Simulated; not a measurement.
Problem. The rutherfordium ion Rf3+, [Rn] 5f14 7s1. Method: non-relativistic Kohn-Sham, PBE, spin-polarised, spherical densities, point nucleus; computed with a radial shooting solver on a logarithmic mesh with Libxc functionals. Every spin shell is full or empty, so the densities are truly spherical. Functionals are evaluated on that one density, not self-consistently. Rank these exchange functionals by their error against the exact value of the orbitals, and give that value: LDA, revPBE, RPBE, OPTX, WC, SOGGA, B86b, G96, EV93, APBE, TPSS, r2SCAN.

Solution. Exact: -527.299 hartree. From best to worst, with 100 (|E| - |E exact|)/|E exact| (equal figures are ties): B86b 0.00, APBE +0.21, RPBE -0.21, r2SCAN -0.23, revPBE -0.24, TPSS -0.47, G96 +0.50, WC -0.54, EV93 -0.55, SOGGA -1.60, OPTX +2.22, LDA -3.35.

Cost: the run behind this needed 0.51 s on one thread (processor not recorded).
